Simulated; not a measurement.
Results of a calculation; reference values are marked as such.
All-electron atom: Tm in [Xe] 4f13 6s2 (the NIST ground configuration). Code: a radial shooting solver on a logarithmic mesh with Libxc functionals. Model: scalar-relativistic Kohn-Sham, revPBE, spin-polarised, spherical densities, finite nucleus; open shells are filled with parallel spins first (spin-orbit coupling, left out, can overturn this in heavy ions); Fermi nuclear charge, rms radius 5.2256 fm.

Local quantities along the radius. ELF = 1/(1 + alpha^2) is the electron localisation function; alpha = (tau - tau_W)/tau_unif compares the Pauli kinetic energy density with that of the uniform gas (summed over spins); r v_xc is r times the local exchange-correlation potential of spin up (hartree bohr). tau is taken from the large components.

| r (bohr) | ELF | alpha | r v_xc |
|---|---|---|---|
| 0.001648 | 0.999 | 0.02612 | -0.1594 |
| 0.001934 | 0.999 | 0.02756 | -0.1740 |
| 0.002269 | 0.999 | 0.02945 | -0.1909 |
| 0.002685 | 0.999 | 0.03208 | -0.2112 |
| 0.00315 | 0.999 | 0.03540 | -0.2330 |
| 0.003697 | 0.998 | 0.03982 | -0.2571 |
| 0.004339 | 0.998 | 0.04575 | -0.2836 |
| 0.005132 | 0.997 | 0.05436 | -0.3135 |
| 0.006023 | 0.996 | 0.06591 | -0.3436 |
| 0.007068 | 0.993 | 0.08248 | -0.3746 |
| 0.008361 | 0.988 | 0.1085 | -0.4073 |
| 0.009811 | 0.979 | 0.1465 | -0.4373 |
| 0.01151 | 0.959 | 0.2061 | -0.4647 |
| 0.01362 | 0.913 | 0.3080 | -0.4893 |
| 0.01598 | 0.822 | 0.4655 | -0.5074 |
| 0.01876 | 0.667 | 0.7073 | -0.5201 |
| 0.02219 | 0.477 | 1.047 | -0.5289 |
| 0.02604 | 0.356 | 1.344 | -0.5386 |
| 0.03056 | 0.331 | 1.420 | -0.5650 |
| 0.03614 | 0.408 | 1.204 | -0.6277 |
| 0.04242 | 0.550 | 0.9048 | -0.7117 |
| 0.04978 | 0.680 | 0.6859 | -0.7949 |
| 0.05888 | 0.742 | 0.5897 | -0.8626 |
| 0.0691 | 0.715 | 0.6316 | -0.8985 |
| 0.08109 | 0.590 | 0.8339 | -0.9039 |
| 0.09592 | 0.409 | 1.202 | -0.8901 |
| 0.1126 | 0.342 | 1.388 | -0.9051 |
| 0.1321 | 0.437 | 1.134 | -1.004 |
| 0.155 | 0.618 | 0.7870 | -1.133 |
| 0.1834 | 0.728 | 0.6118 | -1.220 |
| 0.2152 | 0.697 | 0.6599 | -1.220 |
| 0.2525 | 0.486 | 1.029 | -1.138 |
| 0.2987 | 0.258 | 1.698 | -1.032 |
| 0.3506 | 0.314 | 1.477 | -1.124 |
| 0.4114 | 0.566 | 0.8762 | -1.301 |
| 0.4866 | 0.707 | 0.6437 | -1.420 |
| 0.5711 | 0.688 | 0.6730 | -1.424 |
| 0.6702 | 0.562 | 0.8835 | -1.341 |
| 0.7928 | 0.394 | 1.241 | -1.221 |
| 0.9303 | 0.340 | 1.394 | -1.153 |
| 1.092 | 0.417 | 1.182 | -1.151 |
| 1.291 | 0.533 | 0.9355 | -1.145 |
| 1.516 | 0.556 | 0.8937 | -1.087 |
| 1.779 | 0.453 | 1.098 | -0.9708 |
| 2.104 | 0.251 | 1.728 | -0.8188 |
| 2.469 | 0.121 | 2.693 | -0.6997 |
| 2.897 | 0.114 | 2.784 | -0.6399 |
| 3.427 | 0.291 | 1.562 | -0.6944 |
| 4.022 | 0.671 | 0.7003 | -0.7285 |
| 4.72 | 0.892 | 0.3482 | -0.6717 |
| 5.539 | 0.951 | 0.2281 | -0.5422 |
| 6.552 | 0.960 | 0.2033 | -0.4533 |
| 7.689 | 0.944 | 0.2430 | -0.4281 |
| 9.023 | 0.872 | 0.3832 | -0.3789 |
| 10.67 | 0.578 | 0.8540 | -0.2672 |
| 12.53 | 0.132 | 2.566 | -0.1570 |

On this mesh the ELF has minima near r = 0.031, 0.11, 0.30, 0.93, 2.9 bohr, which separate the shells, and maxima near 0.059 (0.74), 0.18 (0.73), 0.49 (0.71), 1.5 (0.56), 6.6 (0.96).

The run behind this took 0.92 s (wall time) on one thread (processor not recorded).
